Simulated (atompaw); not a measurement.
## Scattering properties, PAW (atompaw) potential for Ho

```
Element                 : Ho (Z = 67)
Generator               : atompaw 4.2.0.5
Type                    : PAW
Functional              : LDA (PW92)
Relativity              : non-relativistic
Frozen core             : [Kr]
Valence charge          : 31
Reference configuration : 4d10 4f10 5s2 5p6 5d1 6s2 6p0
Partial waves           : 5s (bound); 6s (bound); 5p (bound); 6p (bound, empty); 4d (bound); 5d (bound); 4f (bound); 4f channel at 1.85 Ry
Local potential         : ultrasoft scheme with l = 4 at 0 Ry, radius 2.00 bohr
Core correction         : smooth core density matched at 2.40 bohr
Augmentation charge     : gaussian compensation charge, radius 1.95 bohr; PAW radius 2.55 bohr; waves and projectors: bloechl
```

The phase is arctan(r·u′/u) with u = r·R(r), unwrapped; energies in Ry, scanned from -14 to 5 Ry. A pole is an energy at which the radial function vanishes at the test radius. The pseudo phase is shifted by a multiple of π to meet the all-electron one at the reference energy, and phase errors are pseudo minus all-electron; the curves can meet again beyond the range given. Levels narrower than the energy grid can be missing from the lists of poles.

Problem. For each channel, where are the poles, and over which energies does the pseudopotential scatter like the atom?

Solution.

| channel | radius (bohr) | reference energy (Ry) | poles, all-electron | poles, pseudo | unbroken range about the reference energy with phases within 0.05 rad | phase error 1 Ry above the reference energy (rad) |
| --- | --- | --- | --- | --- | --- | --- |
| s | 2.56 | -0.30 | -3.28, 4.41 | -3.28, 3.54 | below 3.4 | -0.018 |
| p | 2.56 | -0.11 | -1.75 | -1.75 | the whole range | -0.001 |
| d | 2.56 | -0.24 | -12.42, 0.87 | -12.42, 0.98 | below 1.8 | +0.018 |
| f | 2.56 | -1.06 | -1.04, 4.24 | -1.04, 4.51 | the whole range | +0.004 |

Phases in the s channel:

```tsv
E (Ry)	all-electron	pseudo
-14.00	1.461	1.461
-13.04	1.456	1.456
-12.08	1.451	1.451
-11.12	1.445	1.445
-10.16	1.438	1.438
-9.20	1.430	1.430
-8.24	1.420	1.420
-7.28	1.407	1.407
-6.32	1.390	1.389
-5.36	1.362	1.361
-4.40	1.298	1.298
-3.44	-1.334	-1.333
-2.48	-1.766	-1.766
-1.52	-1.866	-1.867
-0.56	-2.041	-2.041
0.40	-2.686	-2.691
1.36	-4.126	-4.154
2.32	-4.506	-4.536
3.28	-4.633	-4.680
4.24	-4.703	-4.821
```

The atompaw run behind this needed 1.6 s on one thread (processor not recorded).
